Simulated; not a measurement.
Results of a calculation; reference values are marked as such.
The mean radii <r> (bohr) of the occupied orbitals of an atom or ion are listed with their occupations. Code: a radial shooting solver on a logarithmic mesh with Libxc functionals. Model: scalar-relativistic Kohn-Sham, PBEsol, spin-polarised, spherical densities, finite nucleus; Fermi nuclear charge, rms radius of each element as measured or else 0.836 A^(1/3) + 0.57 fm.

| orbital | occ. | <r> |
|---|---|---|
| 1s up | 1 | 0.01457 |
| 1s down | 1 | 0.01457 |
| 2s up | 1 | 0.06122 |
| 2s down | 1 | 0.06122 |
| 2p up | 3 | 0.05640 |
| 2p down | 3 | 0.05640 |
| 3s up | 1 | 0.1579 |
| 3s down | 1 | 0.1579 |
| 3p up | 3 | 0.1611 |
| 3p down | 3 | 0.1611 |
| 3d up | 5 | 0.1462 |
| 3d down | 5 | 0.1462 |
| 4s up | 1 | 0.3435 |
| 4s down | 1 | 0.3436 |
| 4p up | 3 | 0.3680 |
| 4p down | 3 | 0.3680 |
| 4d up | 5 | 0.3829 |
| 4d down | 5 | 0.3827 |
| 4f up | 7 | 0.3843 |
| 4f down | 7 | 0.3834 |
| 5s up | 1 | 0.7141 |
| 5s down | 1 | 0.7111 |
| 5p up | 3 | 0.7895 |
| 5p down | 3 | 0.7870 |
| 5d up | 5 | 0.8936 |

Name the element and its charge. Open shells, if any, are filled with parallel spins first.

Answer. Z = 88, radium, charge +15: Ra15+ in [Xe] 4f14 5d5. The 1s radius gives Z: for a bare nucleus <r> = (2 gamma + 1)/(2Z) with gamma = sqrt(1 - (Z/c)^2), 0.01439 bohr for Z = 88, and screening makes it slightly larger (0.01457 here). The occupations add up to 73, and the charge is Z minus that.

Cost: the calculation behind this took 0.27 s of wall time on one thread (processor not recorded).
